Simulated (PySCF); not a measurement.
## Steps of a relaxation of [Gd(HCOO)]2+

[Gd(HCOO)]2+ (singlet in the valence; each metal's 4f electrons, 7 of them, lie in its core potential, out of spins and levels). PySCF 2.14.0, RKS BP86, Gd lcecp-1-SVP with ECP53, O def2-SVP, C def2-SVP, H def2-SVP; non-relativistic Hamiltonian with scalar-relativistic core potentials where named; density fitting; no spin-orbit coupling. Origin of the start: template. Columns: position (Å) and force (eV/Å). Energies are counted from the last step; some of the 6 steps are shown. Forces carry noise of the integration grid, about 0.01 to 0.03 eV/Å.

Run from Python with OMP_NUM_THREADS=2. Where DIIS fails, smearing, a level shift and second-order steps follow.
It took 16 s on 2 threads of Arm Neoverse V1, with other jobs on the host, from the converged density of the start.

```xyz
5
step 0  E = 0.917 eV
Gd    0.0000    0.0000   -0.5362     0.00    0.00    3.79
O     1.1000    0.0000    1.6781     0.67    0.00   -2.86
O    -1.1000    0.0000    1.6781    -0.67    0.00   -2.86
C     0.0000    0.0000    2.2981     0.00    0.00    1.31
H     0.0000    0.0000    3.3981     0.00    0.00    0.63
```

```xyz
5
step 2  E = 0.068 eV
Gd    0.0000    0.0000   -0.2907     0.00    0.00   -0.32
O     1.0946    0.0000    1.5449    -0.36    0.00    1.30
O    -1.0946    0.0000    1.5449     0.36    0.00    1.30
C     0.0000    0.0000    2.2912     0.00    0.00   -1.72
H     0.0000    0.0000    3.4257     0.00    0.00   -0.56
```

```xyz
5
step 3  E = 0.012 eV
Gd    0.0000    0.0000   -0.3094     0.00    0.00    0.51
O     1.1004    0.0000    1.5716    -0.32    0.00    0.16
O    -1.1004    0.0000    1.5716     0.32    0.00    0.16
C     0.0000    0.0000    2.2789     0.00    0.00   -0.58
H     0.0000    0.0000    3.4034     0.00    0.00   -0.25
```

Q: Where does the relaxation end?

A: It converges at step 5 in C2v:
```xyz
5
step 5  E = 0
Gd    0.0000    0.0000   -0.2857
O     1.1004    0.0000    1.5749
O    -1.1004    0.0000    1.5749
C     0.0000    0.0000    2.2676
H     0.0000    0.0000    3.3845
```

Q: How did the contacts change?

A: 
```csv
contact,start (Å),end (Å)
Gd1–O2 (HCOO),2.472,2.162
```


An lcecp potential fixes the number of 4f electrons, so in runs with it no electron can move into or out of that shell.
